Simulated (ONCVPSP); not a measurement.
Np (Z = 93) ONCV: all-electron and pseudo phase curves

| Quantity | Value |
| --- | --- |
| Element | Np (Z = 93) |
| Generator | ONCVPSP 4.0.1 |
| Type | optimised norm-conserving Vanderbilt (ONCV) |
| Functional | revPBE |
| Relativity | fully relativistic |
| Frozen core | [Xe] 4f14 5d10 |
| Valence charge | 15 |
| Reference configuration | 5f4 6s2 6p6 6d1 7s2 |
| Partial waves | 6s+7s: rc 2.30 bohr, ncon 4, nbas 8, qcut 6.4 1/bohr, 2 projectors; 6p: rc 2.85 bohr, ncon 4, nbas 8, qcut 6.7 1/bohr, 3 projectors, debl 2.1 Ha; 6d: rc 2.50 bohr, ncon 5, nbas 8, qcut 3.7 1/bohr, 2 projectors, debl 3.9 Ha; 5f: rc 1.25 bohr, ncon 4, nbas 8, qcut 9.3 1/bohr, 2 projectors, debl 2.2 Ha |
| Local potential | polynomial inside 0.80 bohr (lpopt 5, dvloc0 1 Ha) |
| Core correction | none |

Open shells are filled in proportion to 2j + 1.

The phase is arctan(r·R′/R) of the radial function R(r), unwrapped; energies in Ha, scanned from -3 to 5 Ha. A pole is an energy at which the radial function vanishes at the test radius. The pseudo phase is shifted by a multiple of π to meet the all-electron one at the reference energy, and phase errors are pseudo minus all-electron; the curves can meet again beyond the range given. Levels narrower than the energy grid can be missing from the lists of poles. Where the grid stepped over a known ghost or core level, its pole and its step of π were put in at the level’s energy.

```
channel  radius (bohr)  reference energy (Ha)  poles, all-electron      poles, pseudo  unbroken range about the reference energy with phases within 0.05 rad  phase error 1 Ha above the reference energy (rad)
      s           2.33                  -0.16          -1.60, 3.54  -1.60, 1.19, 3.61                                                              below 1.1                                             -0.017
   p3/2           2.89                  -0.79          -0.62, 2.56        -0.62, 2.56                                                        the whole range                                             -0.000
   p1/2           2.89                  -1.15          -1.06, 2.02        -1.06, 2.02                                                        the whole range                                             -0.000
   d5/2           2.54                  -0.07                 1.00        -2.95, 0.99                                                             above -3.0                                             -0.001
   d3/2           2.54                  -0.09                 0.88        -2.51, 0.88                                                             above -2.5                                             -0.001
   f7/2           1.27                  -0.14                 2.73               2.73                                                        the whole range                                             -0.000
   f5/2           1.27                  -0.17                 2.58               2.58                                                        the whole range                                             +0.000
```

Note: ghosts flagged at negative energy: s at -735.6 eV, p3/2 at -318.3 eV, d5/2 at -80.3 eV, p1/2 at -231.6 eV, d3/2 at -68.2 eV; GHOST(+) flagged for s at 33.2 eV, p3/2 at 232.2 eV. A true bound ghost makes a file unfit for plane-wave use.

Phases in the f5/2 channel:

```
E (Ha)  all-electron  pseudo
 -2.98         0.939   0.939
 -2.54         0.813   0.812
 -2.10         0.617   0.617
 -1.66         0.307   0.307
 -1.22        -0.135  -0.135
 -0.78        -0.592  -0.592
 -0.34        -0.926  -0.926
  0.10        -1.139  -1.139
  0.54        -1.277  -1.277
  0.98        -1.373  -1.373
  1.42        -1.444  -1.444
  1.86        -1.499  -1.499
  2.30        -1.545  -1.545
  2.74        -1.584  -1.584
  3.18        -1.621  -1.621
  3.62        -1.655  -1.655
  4.06        -1.689  -1.689
  4.50        -1.725  -1.725
  4.94        -1.764  -1.764
```

The phases are scanned on a grid, which can step over a narrow ghost, so a range of agreement may be shorter than given.

Time and hardware: the ONCVPSP run behind this took 12 s (wall time) on one thread (processor not recorded).
